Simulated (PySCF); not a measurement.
Cl$_{2}$Pb, triplet, geometry from GFN2-xTB (such geometries of metal compounds can be far from the true shape) (the spin is typed, not shown lowest) (core potentials on Pb), atoms displaced at random by about 0.03 Å a coordinate.

Here is a job for PySCF.
```python
from pyscf import gto, scf, dft

mol = gto.M(
    atom='''
Pb    0.08561778   -0.02159218    0.72551589
Cl    0.77593368    1.15237358   -1.68661514
Cl   -0.96099419   -0.83101528   -1.67923805
''',
    basis='def2-svp',
    ecp={'Pb': 'def2-svp'},
    spin=2,
    verbose=4,
)

mf = dft.UKS(mol)
mf.xc = 'pbe'
mf.kernel()
g = mf.nuc_grad_method()
grad = g.kernel()
```

Problem. What does this run give for the number of basis functions, HOMO energy, nuclear repulsion energy, dipole moment, <S^2>, total energy?

Solution. 
- number of basis functions = 62
- HOMO energy = -3.94 eV
- nuclear repulsion energy = 201.5616 Eh
- dipole moment = 3.42 D
- <S^2> = 2.002
- total energy = -1112.6459 Eh

These values belong to the state on which the SCF converged, which isn't shown to be the lowest.
